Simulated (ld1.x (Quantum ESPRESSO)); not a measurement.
**La: RRKJ pseudisation with LDA (PZ), non-relativistic reference atom.**

Input for ld1.x (Quantum ESPRESSO) 7.5:

```
&input
   title='La', zed=57., rel=0, dft='PZ', iswitch=3,
   config='[Xe] 4f0 5d1 6s1 6p0',
   nld=4, rlderiv=3.55, eminld=-5.0, emaxld=5.0, deld=0.02
 /
 &inputp
   pseudotype=2, tm=.false., lloc=-1, rcloc=1.25,
   nlcc=.true., rcore=1.35,
   file_pseudopw='La.UPF', file_wfcaegen='ae.wfc', file_wfcncgen='nc.wfc', file_beta='beta', file_chi='chi'
 /
4
5S  1  0   2.00   0.00  1.55  1.55  0.0
5P  2  1   6.00   0.00  1.80  1.80  0.0
5D  3  2   1.00   0.00  3.25  3.25  0.0
4F  4  3   0.00   0.00  1.40  1.40  0.0
 &test
   configts(1)='4f0 5s2 5p6 5d1 6s1 6p0'
 /
```

Command:

```bash
ld1.x < La.in > La.out
```

The program printed (shortened: banner, matrices, multipoles, cross overlaps and the repeated all-electron block are left out):

```
[... start of the log left out ...]
     s(3D/3D) =  1.000000  <r> =   0.2607  <r2> =    0.0800  r(max) =   0.2111
     s(5S/5S) =  1.000000  <r> =   1.6209  <r2> =    2.9505  r(max) =   1.4651
     s(5P/5P) =  1.000000  <r> =   1.8190  <r2> =    3.7447  r(max) =   1.5991
     s(4D/4D) =  1.000000  <r> =   0.7640  <r2> =    0.6764  r(max) =   0.6666
     s(4F/4F) =  1.000000  <r> =   1.0786  <r2> =    1.5063  r(max) =   0.7185
     s(5D/5D) =  1.000000  <r> =   2.6885  <r2> =    8.4557  r(max) =   2.1318
     s(6S/6S) =  1.000000  <r> =   4.1602  <r2> =   19.3495  r(max) =   3.7414
     s(6P/6P) =  1.000000  <r> =   4.9962  <r2> =   27.9442  r(max) =   4.4569

     ------------------------ End of All-electron run ------------------------

     --------------------- Generating NC pseudopotential ---------------------

      Generating local potential from pseudized AE potential:
      Matching radius rcloc =   1.2500

      Local pseudo, rcloc= 1.261 Estimated cut-off energy=    15.33 Ry

      Computing core charge for nlcc:

       r > 1.36 : true rho core
       r < 1.36 : rho core = a sin(br)/r    a=   5.16  b=   2.04

      Integrated core pseudo-charge :   5.07
     Message from routine compute phi:
     negative determinant

      ld=  -0.203252 f2ae -2.259981 faenor  0.461202
           0        1254        1253   100.17801287286858

 %%%%%%%%%%%%%%%%%%%%%%%%%%%%%%%%%%%%%%%%%%%%%%%%%%%%%%%%%%%%%%%%%%%%%%%%%%%%%%
     Error in routine compute_chi (1):
     n is too large
 %%%%%%%%%%%%%%%%%%%%%%%%%%%%%%%%%%%%%%%%%%%%%%%%%%%%%%%%%%%%%%%%%%%%%%%%%%%%%%

     stopping ...
```

The run stopped because the Bessel-function wave could not be built (negative determinant in compute_phi), and the routine for χ then failed on it.

The run took about 0.6 s on one core of a shared server CPU.
